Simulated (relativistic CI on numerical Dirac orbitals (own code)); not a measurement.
## Calculated levels, Lr⁴³⁺

These numbers are calculated, not measured: Dirac-Coulomb-Breit CI, separate exchange-only KLI orbitals for each configuration, model QED (radiative potential, 1s self-energy scaled to tabulated hydrogen-like ionisation energies), unscaled Slater integrals (own radial code, finite nucleus).

CI space (outside the closed core [Kr]): 4d10.4f14, 4d10.4f13.5s, 4d10.4f12.5s2, 4d10.4f13.5p, 4d10.4f12.5s.5p, 4d10.4f13.5d, 4d10.4f12.5p2, 4d9.4f14.5s, 4d10.4f12.5s.5d, 4d9.4f13.5s2, 4d10.4f13.5f, 4d10.4f12.5p.5d, 4d9.4f13.5s.5p, 4d9.4f14.5p, 4d10.4f13.6s, 4d10.4f13.5g. Levels of other configurations are missing.

| No. | Configuration | Term | J | E (eV) | % | Next component (%) | jj configuration (%) |
| --- | --- | --- | --- | --- | --- | --- | --- |
| 41 | 4d10.4f12.5s.5p | 3F° | 3 | 700.571 | 25 | 23 3D° | 4f7/2^6 5s 5p1/2 (99) |
| 42 | 4d10.4f12.5s.5p | 3F° | 4 | 700.575 | 25 | 20 1G° | 4f7/2^6 5s 5p1/2 (99) |
| 43 | 4d10.4f12.5s.5p | 3D° | 2 | 700.937 | 27 | 26 3F° | 4f7/2^6 5s 5p1/2 (98) |
| 44 | 4d10.4f12.5s.5p | 3D° | 1 | 707.278 | 42 | 19 3P° | 4f7/2^6 5s 5p1/2 (96) |
| 45 | 4d10.4f12.5s.5p | 3F° | 3 | 707.557 | 27 | 26 3D° | 4f7/2^6 5s 5p1/2 (98) |
| 46 | 4d10.4f12.5s.5p | 3F° | 2 | 707.693 | 25 | 21 1D° | 4f7/2^6 5s 5p1/2 (97) |
| 47 | 4d10.4f12.5s.5p | 3P° | 0 | 712.676 | 58 | 37 5D° | 4f7/2^6 5s 5p1/2 (96) |
| 48 | 4d10.4f12.5s.5p | 5I° | 5 | 714.362 | 28 | 20 5H° | 4f5/2^5 4f7/2^7 5s 5p1/2 (99) |
| 49 | 4d10.4f12.5s.5p | 3G° | 4 | 716.473 | 24 | 15 3H° | 4f5/2^5 4f7/2^7 5s 5p1/2 (99) |
| 50 | 4d10.4f12.5s.5p | 5G° | 3 | 717.187 | 28 | 24 5F° | 4f5/2^5 4f7/2^7 5s 5p1/2 (99) |
| 51 | 4d10.4f13.5d | 3P° | 1 | 718.482 | 37 | 35 3D° | 4f5/2^5 4f7/2^8 5d3/2 (62) |
| 52 | 4d10.4f13.5d | 3H° | 4 | 718.519 | 86 | 11 1G° | 4f5/2^5 4f7/2^8 5d3/2 (99) |
| 53 | 4d10.4f12.5s.5p | 3P° | 1 | 719.456 | 30 | 17 5D° | 4f7/2^6 5s 5p1/2 (74) |
| 54 | 4d10.4f13.5d | 3F° | 2 | 719.742 | 58 | 26 1D° | 4f5/2^5 4f7/2^8 5d3/2 (98) |
| 55 | 4d10.4f12.5s.5p | 5I° | 6 | 720.799 | 31 | 28 3I° | 4f5/2^5 4f7/2^7 5s 5p1/2 (99) |
| 56 | 4d10.4f12.5s.5p | 3H° | 5 | 720.973 | 26 | 21 3I° | 4f5/2^5 4f7/2^7 5s 5p1/2 (99) |
| 57 | 4d10.4f12.5s.5p | 3G° | 4 | 721.923 | 27 | 21 3H° | 4f5/2^5 4f7/2^7 5s 5p1/2 (99) |
| 58 | 4d10.4f13.5d | 3G° | 3 | 722.250 | 70 | 20 1F° | 4f5/2^5 4f7/2^8 5d3/2 (98) |
| 59 | 4d10.4f12.5s.5p | 5F° | 2 | 722.465 | 25 | 21 3D° | 4f5/2^5 4f7/2^7 5s 5p1/2 (96) |
| 60 | 4d10.4f12.5s.5p | 3G° | 5 | 723.493 | 28 | 21 3H° | 4f5/2^5 4f7/2^7 5s 5p1/2 (99) |
| 61 | 4d10.4f12.5s.5p | 1G° | 4 | 723.548 | 20 | 20 3F° | 4f5/2^5 4f7/2^7 5s 5p1/2 (99) |
| 62 | 4d10.4f13.5d | 3H° | 6 | 724.059 | 94 | 2 4d10.4f12.5s.5p 3H° | 4f7/2^7 5d5/2 (94) |
| 63 | 4d10.4f12.5s.5p | 3G° | 3 | 724.087 | 26 | 25 3F° | 4f5/2^5 4f7/2^7 5s 5p1/2 (97) |
| 64 | 4d10.4f12.5s.5p | 5G° | 4 | 724.261 | 30 | 25 3F° | 4f5/2^5 4f7/2^7 5s 5p1/2 (98) |
| 65 | 4d10.4f13.5d | 1D° | 2 | 724.408 | 51 | 20 3P° | 4f7/2^7 5d5/2 (83) |
| 66 | 4d10.4f12.5s.5p | 3G° | 3 | 724.468 | 28 | 18 3F° | 4f5/2^5 4f7/2^7 5s 5p1/2 (99) |
| 67 | 4d10.4f12.5s.5p | 3K° | 6 | 725.418 | 39 | 28 3I° | 4f5/2^5 4f7/2^7 5s 5p1/2 (93) |
| 68 | 4d10.4f12.5s.5p | 3F° | 2 | 725.866 | 25 | 19 3D° | 4f5/2^5 4f7/2^7 5s 5p1/2 (85) |
| 69 | 4d10.4f12.5s.5p | 5D° | 1 | 727.239 | 40 | 30 5P° | 4f5/2^5 4f7/2^7 5s 5p1/2 (98) |
| 70 | 4d10.4f13.5d | 1F° | 3 | 727.426 | 46 | 44 3D° | 4f7/2^7 5d5/2 (96) |
| 71 | 4d10.4f13.5d | 3F° | 4 | 727.480 | 61 | 34 1G° | 4f7/2^7 5d5/2 (97) |
| 72 | 4d10.4f13.5d | 3G° | 5 | 728.130 | 82 | 17 1H° | 4f7/2^7 5d5/2 (98) |
| 73 | 4d10.4f13.5d | 1P° | 1 | 728.368 | 85 | 13 3P° | 4f7/2^7 5d5/2 (80) |
| 74 | 4d10.4f12.5s.5p | 3D° | 3 | 730.678 | 28 | 21 5D° | 4f5/2^5 4f7/2^7 5s 5p1/2 (95) |
| 75 | 4d10.4f12.5s.5p | 3D° | 2 | 730.721 | 25 | 17 5G° | 4f5/2^5 4f7/2^7 5s 5p1/2 (93) |
| 76 | 4d10.4f12.5s.5p | 3P° | 1 | 731.328 | 33 | 19 3S° | 4f5/2^5 4f7/2^7 5s 5p1/2 (93) |
| 77 | 4d10.4f12.5s.5p | 3H° | 6 | 731.621 | 39 | 29 3K° | 4f5/2^5 4f7/2^7 5s 5p1/2 (97) |
| 78 | 4d10.4f12.5s.5p | 3K° | 7 | 731.720 | 40 | 30 3I° | 4f5/2^5 4f7/2^7 5s 5p1/2 (98) |
| 79 | 4d10.4f12.5s.5p | 3I° | 5 | 732.697 | 36 | 30 3H° | 4f5/2^5 4f7/2^7 5s 5p1/2 (97) |
| 80 | 4d10.4f12.5s.5p | 3P° | 0 | 735.014 | 49 | 28 5D° | 4f5/2^5 4f7/2^7 5s 5p1/2 (98) |
| 81 | 4d10.4f12.5s.5p | 3D° | 1 | 735.120 | 50 | 20 5P° | 4f5/2^5 4f7/2^7 5s 5p1/2 (98) |
| 82 | 4d10.4f12.5s.5p | 5D° | 2 | 735.156 | 37 | 28 3P° | 4f5/2^5 4f7/2^7 5s 5p1/2 (99) |
| 83 | 4d10.4f12.5s.5p | 5I° | 4 | 738.815 | 38 | 31 3H° | 4f5/2^4 4f7/2^8 5s 5p1/2 (99) |
| 84 | 4d10.4f13.5d | 3P° | 0 | 743.987 | 99 |  | 4f5/2^5 4f7/2^8 5d5/2 (99) |
| 85 | 4d10.4f12.5s.5p | 3I° | 5 | 745.457 | 35 | 21 3H° | 4f5/2^4 4f7/2^8 5s 5p1/2 (98) |

Energies count from the lowest computed level; ° marks odd parity. Filled j subshells are mostly left out of the jj labels.

The mean weight of the leading LS term, summed over parents, in these 45 levels is 41 %, and that of the leading jj configuration (from the same eigenvectors) 95 %, so jj coupling describes them better and the LS labels are nominal.

At this charge energies of transitions that change n are usually good to better than 1 %, and those within a shell (Δn = 0) to a few per cent.

LS names give the leading component of a level, which can be under half, so a name can repeat, a term be missing and a line seem to break the LS rules.

Timing: the run behind this took 1.6 s (wall time) on one thread (processor not recorded).
